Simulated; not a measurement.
Reactions of `CS[SiH](N)F`.

Program: an electronic-structure code. Geometries: PBE0-D4/def2-TZVP. ΔE: electronic, gas phase. CBS: MP2 limit from def2 TZ/QZ plus the TZ coupled-cluster correction, frozen cores. This one scheme is used for every species. DFT in def2-TZVPP. B3LYP here is the variant with VWN-RPA as its local correlation; programs differ in this. def2 core potentials past Kr. For Sb, Sn outer-core shells are correlated without core-valence functions, which leaves a few kJ/mol of doubt a bond. Each species was taken in one conformer, which may not be the lowest.

```csv
reaction,B2PLYP (kJ/mol),r2SCAN-D4 (kJ/mol),B3LYP-D4 (kJ/mol)
`CS[SiH](N)F` + `[OH][SbH2]` → `N[SiH](F)[O][SbH2]` + CH₃SH,-70,-64,-69
`CS[SiH](N)F` + `[OH][SnH3]` → `N[SiH](F)[O][SnH3]` + CH₃SH,-77,-71,-74
`CS[SiH](N)F` + CH₃OH → `CO[SiH](N)F` + CH₃SH,-55,-47,-51
`CS[SiH](N)F` + `N[SiH](O)F` → `N[Si@@H](F)O[Si@@H](N)F` + CH₃SH,-69,-61,-68
`CS[SiH](N)F` + H₂S → `N[SiH](F)S` + CH₃SH,-2,0,1
`CS[SiH](N)F` + `C=COCO` → `C=COCOC` + `N[SiH](F)S`,21,25,21
```

Task: Give the CCSD(T)/CBS values in the same order. (An estimate is asked.)

Result: the program gave: -68, -77, -49, -66, 0, 25 kJ/mol.

Largest T1 diagnostic: 0.014, for `[OH][SbH2]`.

Wall-clock times of runs on species here: PBE0-D4/def2-TZVP vibrational analysis (9 runs), 2.9 s to 3.2 min each. They ran on 2 to 4 threads of various AMD EPYC, Arm Neoverse and Intel Xeon processors (where recorded). Some shared hosts; development build.
